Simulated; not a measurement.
Reactions of ClGeH5OSi, SMILES `Cl[SiH2][O][GeH3]`.

Program: an electronic-structure code. Geometries: PBE0-D4/def2-TZVP. ΔE: electronic, gas phase. CBS: MP2 limit from def2 TZ/QZ plus the TZ coupled-cluster correction, frozen cores. This one scheme is used for every species. Double bonds are as drawn, so ΔE can hold a change between cis and trans. Functionals use def2-TZVPP. For Ga, Ge outer-core shells are correlated without core-valence functions, which leaves a few kJ/mol of doubt a bond. Scalar relativity is left out up to krypton. Each species was taken in one conformer, which may not be the lowest.

```csv
reaction,PBE0-D4 (kcal/mol),HF/CBS(def2) (kcal/mol),ωB97M-V (kcal/mol)
`Cl[SiH2][O][GeH3]` + `O[CH](O)[GaH2]` → `O[SiH](Cl)[O][GeH3]` + `O[CH2][GaH2]`,-37.5,-41.7,-39.1
`Cl[SiH2][O][GeH3]` + `F[SiH](F)Cl` → `[F][GeH3]` + `F[SiH](Cl)O[SiH2]Cl`,0.8,0.4,1.0
`Cl[SiH2][O][GeH3]` + `CCC[SiH3]` → `[SiH3]CC[SiH2]Cl` + `C[O][GeH3]`,40.9,48.1,42.5
`Cl[SiH2][O][GeH3]` + `O[SiH](O)F` → `O[SiH](F)O[SiH2]Cl` + `[OH][GeH3]`,0.2,0.6,0.4
`Cl[SiH2][O][GeH3]` + `O[SiH2]O` → `O[SiH2]O[SiH2]Cl` + `[OH][GeH3]`,0.3,0.5,0.5
`Cl[SiH2][O][GeH3]` + `F[Si](F)(S)Cl` → `F[Si](F)(Cl)S[SiH2]Cl` + `[OH][GeH3]`,11.3,20.8,14.0
`Cl[SiH2][O][GeH3]` + `[NH2][Al]([F])[F]` → `N[SiH2][O][GeH3]` + `[F][Al]([F])[Cl]`,-2.4,-3.8,-2.4
`Cl[SiH2][O][GeH3]` + `C/C=[CH]/[AlH2]` → `C[SiH2][O][GeH3]` + `[AlH2]/[CH]=C/Cl`,28.6,33.1,29.5
`Cl[SiH2][O][GeH3]` + `CC(F)[SiH3]` → `F[CH]([SiH3])[GeH3]` + `CO[SiH2]Cl`,29.0,34.1,30.0
`Cl[SiH2][O][GeH3]` → `[SiH3][O][GeH2][Cl]`,7.3,6.0,7.6
```

Q: Give the CCSD(T)/CBS values in the same order. (Estimate.)

A: The calculation gave: -39.9, 2.0, 43.8, 0.4, 0.6, 14.2, -2.6, 29.6, 30.2, 7.6 kcal/mol.

Largest T1 diagnostic: 0.013, for `O[CH](O)[GaH2]`.

Wall times of runs on species here (4 to 14 atoms): PBE0-D4/def2-TZVPP single point (27 runs), 0.4 to 8 s each on 2 to 4 threads, plus one NVIDIA H100 GPU for 2 of the runs; PBE0-D4/def2-TZVP vibrational analysis (22 runs), 11 s to 7.6 min each on 2 to 4 threads. They ran on various AMD EPYC, Arm Neoverse and Intel Xeon processors (where recorded). Some hosts and some GPUs were shared with other jobs. The program was a development build.
